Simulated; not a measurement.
These are frozen-core CCSD(T)/cc-pVTZ // r2SCAN-D4/def2-TZVP values and carry that method's errors.

Input:
```yaml
crystal:
  periodic: [false, false, false]
  atoms:
    - { symbol: O, position_ang: [0.60235, -0.036505, 0.914274] }
    - { symbol: Si, position_ang: [-0.255204, 0.206478, -0.37674] }
    - { symbol: H, position_ang: [-0.497087, 1.62155, -0.66472] }
    - { symbol: H, position_ang: [-0.744769, -0.921199, -1.183089] }
    - { symbol: H, position_ang: [0.894711, -0.870325, 1.310274] }
basis:
  gaussian: { orbitals: cc-pVTZ }
correlation:
  method: ccsd_t
total_charge: 1
```

Output:

```
WARN dft: RAYON_NUM_THREADS=2 ignored (pool sized by the plan → 2); use --threads N
Functional definition: HF
612 factors; integrals over basis functions are off by at most 9.6e-4 eV
mean field evaluation 1: about -9934.1873 eV, gradient 6.5e1 eV
mean field evaluation 2: about -9934.1941 eV, gradient 6.5e1 eV
mean field evaluation 4: about -9941.1562 eV, gradient 3.0e0 eV
mean field evaluation 8: about -9941.1855 eV, gradient 1.0e-1 eV
mean field evaluation 16: about -9941.1719 eV, gradient 4.4e-1 eV
mean field -9941.18558010 eV, -365.3318316909 hartree, gradient 3.6e-6 eV, S^2 0.000000; 0 other end points of the search recorded, 0 dependent functions left out
6 core orbitals not correlated
reference -9941.18558010 eV, -365.3318316909 hartree; 6, 6 occupied and 94, 94 virtual orbitals, 612 factors
second order -9.28054404 eV of doubles, -0.00000000 eV of singles
cycle   1  -9.44899300 eV  change   -1.7e-1 eV  update   7.3e-2
cycle   2  -9.70701079 eV  change   -2.6e-1 eV  update   2.3e-2
cycle   3  -9.78035154 eV  change   -7.3e-2 eV  update   1.4e-2
cycle   4  -9.76943368 eV  change    1.1e-2 eV  update   3.9e-3
cycle   5  -9.76971847 eV  change   -2.8e-4 eV  update   2.0e-3
cycle   6  -9.77030121 eV  change   -5.8e-4 eV  update   5.1e-4
cycle   7  -9.77003540 eV  change    2.7e-4 eV  update   1.7e-4
cycle   8  -9.77003073 eV  change    4.7e-6 eV  update   5.0e-5
cycle   9  -9.77004244 eV  change   -1.2e-5 eV  update   1.6e-5
cycle  10  -9.77003545 eV  change    7.0e-6 eV  update   5.4e-6
perturbative correction -0.31812768 eV, -0.0116909765 hartree
Total energy: -9951.27374322 eV, -365.7025648478 hartree
```

Cost: very roughly 5 core-seconds.
